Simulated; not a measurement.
Consider the formal exchange of groups at a B–O bond: `OB(O)S` + `COCCCF` → `COB(O)S` + `OCCCF`.

Calculated with an electronic-structure code (gas phase, PBE0-D4/def2-TZVP geometries, no zero-point term in ΔE). CBS: MP2 limit from def2 TZ/QZ plus the TZ coupled-cluster correction, frozen cores. This one scheme is used for every species. Functionals use def2-TZVPP. One conformer a species, not always the lowest.

`OB(O)S`:

Cartesian coordinates in Å:
```
O 0.149 -0.133 1.187
B 0.087 0.258 -0.119
O 0.540 1.489 -0.464
S -0.569 -0.749 -1.498
H -0.186 -1.012 1.367
H 0.873 1.975 0.296
H -0.893 -1.828 -0.770
```

`COCCCF`:

Z-matrix (Å, degrees):
```
C
O 1 1.400
H 1 1.090 2 107.7
H 1 1.099 2 111.5 3 -119.4
H 1 1.099 2 111.5 3 119.4
C 2 1.405 1 112.5 3 -179.8
C 6 1.511 2 109.1 1 179.7
H 6 1.103 2 109.9 1 -59.0
H 6 1.100 2 110.2 1 58.7
C 7 1.509 6 112.2 2 62.0
H 7 1.094 6 108.9 2 -177.1
H 7 1.093 6 109.6 2 -59.7
F 10 1.385 7 109.8 6 177.3
H 10 1.096 7 111.1 6 58.4
H 10 1.092 7 111.3 6 -63.2
```

`COB(O)S`:

Z-matrix (Å, degrees):
```
C
O 1 1.412
H 1 1.089 2 107.7
H 1 1.094 2 111.1 3 -119.3
H 1 1.094 2 111.1 3 119.3
B 2 1.358 1 122.2 3 -179.8
S 6 1.826 2 121.2 1 0.0
O 6 1.360 2 119.4 1 -180.0
H 7 1.341 6 94.3 2 180.0
H 8 0.962 6 111.4 2 0.0
```

`OCCCF`:

Cartesian coordinates in Å:
```
O 0.217 1.207 -1.805
C 0.287 0.069 -0.971
C -0.277 0.450 0.379
C -0.298 -0.697 1.353
F 0.992 -1.130 1.624
H 0.652 1.005 -2.636
H 1.322 -0.275 -0.854
H -0.296 -0.764 -1.391
H -1.303 0.812 0.249
H 0.305 1.277 0.796
H -0.850 -1.555 0.952
H -0.752 -0.400 2.302
```

```csv
level,ΔE (kcal/mol),difference from CCSD(T)/CBS
r2SCAN-D4,2.2,0.3
ωB97X-V,1.9,0.0
ωB97M-V,2.0,0.1
PBE,2.2,0.3
r2SCAN,2.2,0.3
MP2/def2-TZVPP,2.2,0.3
CCSD/def2-TZVPP,2.2,0.3
CCSD(T)/def2-TZVPP,2.2,0.3
SCS-MP2/def2-QZVPP,2.0,0.1
MP2/CBS(def2),2.0,0.1
CCSD(T)/CBS,1.9,0
```

Largest T1 diagnostic among the species: 0.012.

CCSD(T)/CBS has its own doubt, a few kJ/mol and more with outer-core shells, so smaller differences from it don't rank the levels.

Wall times of runs on species here (7 to 15 atoms): PBE0-D4/def2-TZVPP single point (4 runs), 1.9 to 4.3 s each on 2 to 8 threads; wB97X-V/def2-TZVPP single point (4 runs), 5 to 12 s each on 2 to 8 threads; CCSD(T)/def2-QZVPP single point, 25 s on one NVIDIA H100 GPU, with 2 threads; CCSD(T)/def2-TZVPP single point (4 runs), 12 s to 5 min each on 2 to 8 threads, plus one NVIDIA H100 GPU for one of the runs. They ran on various AMD EPYC and Arm Neoverse processors (where recorded). Some hosts and some GPUs were shared, and the program was a development build.
